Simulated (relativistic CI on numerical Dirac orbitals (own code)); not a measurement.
Computed by Dirac-Coulomb-Breit CI, KLI orbitals optimised for each configuration, a model potential for QED, unscaled Slater integrals (own radial code, finite nucleus).

Configurations in the expansion (outside the closed core 1s2): 2s2.2p3, 2s.2p4, 2p5, 2s2.2p2.3s, 2s2.2p2.3p, 2s2.2p2.3d, 2p4.3s, 2p4.3p, 2p4.3d, 2s.2p3.3s, 2s.2p3.3p, 2s.2p3.3d, 2s2.2p2.4s, 2s2.2p2.4p, 2s2.2p2.4d, 2s2.2p2.4f, 2s2.2p.3s2, 2s2.2p.3s.3p, 2s2.2p.3s.3d, 2s2.2p2.5s, 2s2.2p.3p2, 2s2.2p2.5p, 2s2.2p2.5d, 2s2.2p2.5f, 2s2.2p2.5g, 2s2.2p.3p.3d, 2s.2p3.4s, 2s.2p2.3s2, 2s2.2p.3d2, 2s.2p3.4p, 2s.2p3.4d, 2s.2p3.4f, 2s.2p2.3s.3p, 2s.2p2.3s.3d, 2s.2p2.3p2, 2s.2p2.3p.3d. Levels of other configurations are missing.

At this charge energies of transitions that change n are usually good to better than 1 %, and those within a shell (Δn = 0) to a few per cent.

Outline of the computed level scheme of Md XCV. Lowest level of each configuration: 2s2.2p3 2P°_3/2 at 0.0 eV; 2s.2p4 4P_5/2 at 6931.5 eV; 2p5 2P°_3/2 at 14148.0 eV; 2s2.2p2.3s 4P_1/2 at 15990.5 eV; 2s2.2p2.3p 2P°_1/2 at 16168.2 eV; 2s2.2p2.3d 2D_3/2 at 18181.0 eV; 2s.2p3.3s 4P°_5/2 at 22902.8 eV; 2s.2p3.3p 2D_5/2 at 23092.1 eV; 2s2.2p2.4s 4P_1/2 at 23577.5 eV.

Some strong electric-dipole decays among the lowest 42 levels: 2s2.2p2.3d 2D_5/2 → 2s2.2p3 2P°_3/2 (5.4e+15 s⁻¹); 2s.2p3.3p 2P_1/2 → 2s2.2p3 2P°_3/2 (2.3e+15 s⁻¹); 2s.2p3.3p 2D_5/2 → 2s2.2p3 2P°_3/2 (2.2e+15 s⁻¹); 2s.2p3.3p 2D_3/2 → 2s2.2p3 2P°_3/2 (1.4e+15 s⁻¹); 2s2.2p2.3s 4P_1/2 → 2s2.2p3 2P°_3/2 (1.2e+15 s⁻¹); 2s2.2p2.3s 2P_1/2 → 2s2.2p3 4S°_3/2 (1.0e+15 s⁻¹); 2s.2p3.3s 2P°_3/2 → 2s.2p4 4P_5/2 (9.3e+14 s⁻¹); 2s2.2p2.3d 2D_3/2 → 2s2.2p3 2P°_3/2 (9.3e+14 s⁻¹).

LS names give the leading component of a level, which can be under half, so a name can repeat, a term be missing and a line seem to break the LS rules.

The calculation behind this took 2.2 s on one thread (processor not recorded).
